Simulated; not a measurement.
Start from `CS[SiH2][GeH3]` and change one atom or group to get `CS[SiH2][SiH2]N`.

PBE0-D4/def2-TZVP geometries, multiplicity 1. Each molecule was computed in one conformer, which needn't be the lowest.

Scalar relativity is left out up to krypton.

```tsv
property	`CS[SiH2][GeH3]`
HOMO–LUMO gap (B3LYP/def2-TZVPP) / eV	6.25
HOMO energy (PBE0/def2-TZVPP) / eV	-6.82
size of the dipole moment (ωB97M-V/def2-TZVPP) / D	1.24
LUMO energy (PBE0/def2-TZVPP) / eV	-0.18
HOMO–LUMO gap (PBE/def2-TZVPP) / eV	4.66
LUMO energy (PBE/def2-TZVPP) / eV	-1.02
```

**Question.** Give the same properties after the change, and the shifts. (Best estimate.)

**Answer.** The program gave:
| property | `CS[SiH2][SiH2]N` | shift |
| --- | --- | --- |
| HOMO–LUMO gap (B3LYP/def2-TZVPP) / eV | 5.96 | -0.29 |
| HOMO energy (PBE0/def2-TZVPP) / eV | -6.79 | 0.03 |
| size of the dipole moment (ωB97M-V/def2-TZVPP) / D | 1.76 | 0.52 |
| LUMO energy (PBE0/def2-TZVPP) / eV | -0.43 | -0.25 |
| HOMO–LUMO gap (PBE/def2-TZVPP) / eV | 4.38 | -0.28 |
| LUMO energy (PBE/def2-TZVPP) / eV | -1.26 | -0.24 |

Dipoles are sizes alone; their direction can turn.

B3LYP here is the variant with VWN-RPA as its local correlation; programs differ in this.

Positive LUMOs are unbound, so they and the gaps depend on the basis.

Wall times of runs on species here (12 to 14 atoms): PBE0-D4/def2-TZVPP single point (2 runs), 2 to 2.3 s each on 2 to 4 threads, plus one NVIDIA H100 GPU for one of the runs; PBE0-D4/def2-TZVP vibrational analysis, 1.7 min on 4 threads. They ran on AMD EPYC 7R13 or Intel Xeon 6975P-C. The hosts and some GPUs were shared, so the times are rough. The program was a development build.
